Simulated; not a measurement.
All-electron atom: Sn III in [Kr] 4d10 5s2 (the NIST ground configuration).

Method: scalar-relativistic Kohn-Sham, exchange-only LDA, spin-polarised, spherical densities, finite nucleus; Fermi nuclear charge, rms radius 4.6519 fm; computed with a radial shooting solver on a logarithmic mesh with Libxc functionals.

Energy parts (eV):
part                   energy
total             -167791.715
kinetic            175230.740
electron-nucleus  -405280.345
Hartree             66452.974
exchange            -4195.083

Orbitals (lengths in bohr, moments of r in powers of bohr; r(max) is where P^2 peaks):
orbital  occ.  eigenvalue (eV)   <1/r>      <r>   r(max)
1s          2        -28993.10   53.03  0.02908  0.01880
2s          2        -4390.945   12.10   0.1256   0.1062
2p          6        -3945.896   11.64   0.1096  0.08496
3s          2        -859.4264   4.294   0.3400   0.3080
3p          6        -713.9597   4.091   0.3382   0.3012
3d         10        -489.2538   3.863   0.3149   0.2508
4s          2        -149.4478   1.699   0.8185   0.7450
4p          6        -105.3720   1.542   0.8860   0.7877
4d         10         -41.6877   1.220    1.096   0.8868
4f          0          -3.9185  0.1721    6.935    5.928
5s          2         -25.2362  0.5797    2.223    1.948
5p          0         -16.9961  0.4735    2.687    2.320
5d          0          -7.8610  0.2980    4.230    3.608
6s          0          -8.4170  0.2507    5.160    4.804

The highest occupied level is 5s at -25.236 eV. Summed over all electrons, <r^2> = 34.67 bohr^2, which gives a Langevin (diamagnetic) susceptibility term of -27.5 x 10^-6 cm^3/mol. The electron density at the nucleus is 1.958e+05 e/bohr^3 (large components only). The density falls to 0.001 e/bohr^3 at r = 3.70 bohr.

The calculation behind this needed 9.6 s on one thread (processor not recorded).
